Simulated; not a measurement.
`O=C1C[SiH]1[SiH3]` → `O=C1C[SiH2]1` + `[SiH2]` at 700 K and 1 bar (silylene loss).

Isolated molecules relaxed with PBE0-D4/def2-TZVP; ΔE leaves out vibrations. CCSD(T)/CBS adds triple-zeta CCSD(T) − MP2 to the extrapolated MP2 energy (def2 sets, frozen cores). This one scheme is used for every species.

```csv
species,CCSD(T)/CBS energy (Eh),H − E (kJ/mol),S (J/(mol·K))
`O=C1C[SiH]1[SiH3]`,-732.96220,262.5,498.8
`O=C1C[SiH2]1`,-442.67700,190.3,393.8
`[SiH2]`,-290.19011,56.3,240.4
```

H − E and S are ideal-gas, rigid-rotor, harmonic terms from PBE0-D4/def2-TZVP, for one conformer and one mirror image of each species. 1 Eh = 2625.50 kJ/mol, R = 8.31446 J/(mol·K).

Q: By hand: ΔE, ΔH, ΔS and ΔG.

A: ΔE = (-442.67700) + (-290.19011) − (-732.96220) = 0.09509 Eh = 249.7 kJ/mol. Δ(H − E) = 190.3 + 56.3 − 262.5 = -15.9, so ΔH = 233.8 kJ/mol. ΔS = 393.8 + 240.4 − 498.8 = 135.4 J/(mol·K). ΔG = 233.8 − 700 × (135.4)/1000 = 139.0 kJ/mol.

Q: By hand: the equilibrium constant, and the temperature at which ΔG would vanish if ΔH and ΔS stayed fixed.

A: log₁₀ K = −ΔG/(RT ln 10) = -10.4. ΔG = 0 at ΔH/ΔS = 1727 K.

The number of gas molecules changes by +1, which sets the sign of ΔS. A doubt of 5 kJ/mol in ΔE shifts log₁₀ K by 0.4 here. Other conformers and mirror images would add mixing entropy, several J/(mol·K) or more a flexible species. Modes under 60 cm⁻¹, often nearly free rotors, make the harmonic entropy too high. These are equilibria of isolated gas molecules and say nothing of rates. Largest T1 diagnostic: 0.017 (customary marks: 0.02 for closed shells, 0.045 for open ones).

Wall times of runs on species here (3 to 11 atoms): PBE0-D4/def2-TZVP relaxation (3 runs), 1.3 to 78 s each; PBE0-D4/def2-TZVP vibrational analysis (3 runs), 0.9 s to 2.8 min each. They ran on 2 to 4 threads of Arm Neoverse V1 or Arm Neoverse V2 (where recorded). Some hosts were shared, and the program was a development build.
